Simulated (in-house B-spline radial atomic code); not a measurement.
RPA and G0W0 for Am, [Rn] 5f7 7s2, highest spin, as one setting changes: the highest l of the empty states. Start: r2SCAN. A dash marks a level of low quasi-particle weight. Computed with a B-spline radial code for spherical atoms: all electrons, scalar-relativistic (spin-free one-electron X2C), finite nucleus, each spin shell either full or empty, empty states to the listed l with an (l + 1/2)⁻⁴ tail; G0W0 by contour deformation at full frequency.

Without the two-electron picture change, the correlation of inner shells comes somewhat too large for so heavy an element.

| highest l of the empty states | RPA summed (Eh) | RPA extrapolated (Eh) | G0W0 level (eV) |
| --- | --- | --- | --- |
| 5 | -7.4503 | -8.8413 | 7s down -6.011 |
| 6 | ? | ? | ? |
| 7 | -8.2425 | -8.8094 | 7s down -6.001 |
| 8 | -8.4015 | -8.7787 | 7s down -5.999 |
| 9 | -8.4955 | -8.7493 | 7s down -5.998 |
| 10 | ? | ? | ? |
| 11 | -8.5908 | -8.716 | 7s down -5.997 |

(1) What belongs in the row for 10?

(2) What belongs in the row for 6?

Answers

(1) RPA summed (Eh): -8.5536; RPA extrapolated (Eh): -8.7298; G0W0 level (eV): 7s down -5.998.

(2) RPA summed (Eh): -7.9652; RPA extrapolated (Eh): -8.8495; G0W0 level (eV): 7s down -6.004.

Time and hardware: 7 timed runs behind this took 12 to 23 s of wall time each (median 17 s), on one thread (processor not recorded).
